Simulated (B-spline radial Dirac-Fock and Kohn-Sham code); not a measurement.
**X-ray scattering factor of Rn⁶⁹⁺**

System: radon as Rn⁶⁹⁺ in the configuration [Ne] 3s2 3p5.

The run's input, task.json:

```json
{"items": [{
  "Z": 86,
  "q": 69,
  "cfg": [[1, 0, 2], [2, 0, 2], [2, 1, 6], [3, 0, 2], [3, 1, 5]],
  "A": 222,
  "rrms": 5.6915,
  "do": ["scatter"],
  "s": [0.0, 0.05, 0.1, 0.15, 0.2, 0.25, 0.3, 0.35, 0.4, 0.45, 0.5, 0.6, 0.7, 0.8, 0.9, 1.0, 1.1, 1.2, 1.4, 1.6, 1.8, 2.0, 2.5, 3.0, 3.5, 4.0, 5.0, 6.0],
  "pz": [0, 0.1, 0.2, 0.3, 0.4, 0.5, 0.6, 0.8, 1.0, 1.2, 1.4, 1.6, 1.8, 2.0, 2.5, 3.0, 4.0, 5.0, 7.0, 10.0, 15.0, 20.0, 30.0, 40.0, 60.0, 100.0],
  "hv_scatter": [1000, 5000, 8047.8, 30000, 50000, 200000, 500000, 1000000]
}]}
```

Launch: `python xray_run.py task.json out`

The computed values come from a radial atomic solver: Dirac-Fock densities. f₀ is the Fourier transform of the spherical electron density, S the Waller-Hartree incoherent function, and s = sin θ/λ.

```
s (Å⁻¹)      f₀       S
      0  17.000   0.000
   0.05  16.996   0.005
    0.1  16.984   0.019
   0.15  16.963   0.042
    0.2  16.935   0.075
   0.25  16.899   0.117
    0.3  16.854   0.167
   0.35  16.802   0.227
    0.4  16.743   0.295
   0.45  16.675   0.371
    0.5  16.601   0.456
    0.6  16.430   0.647
    0.7  16.232   0.867
    0.8  16.009   1.111
    0.9  15.762   1.378
      1  15.493   1.664
    1.1  15.205   1.964
    1.2  14.901   2.277
    1.4  14.251   2.927
    1.6  13.564   3.590
    1.8  12.857   4.247
      2  12.147   4.885
    2.5  10.460   6.339
      3   9.013   7.562
    3.5   7.867   8.571
      4   6.999   9.408
      5   5.836  10.728
      6   5.019  11.766
```

f₀ starts at the number of electrons, 17, and has fallen to half at s ≈ 3.22 Å⁻¹. The sum of ⟨r²⟩ over the electrons is 0.2210 bohr².
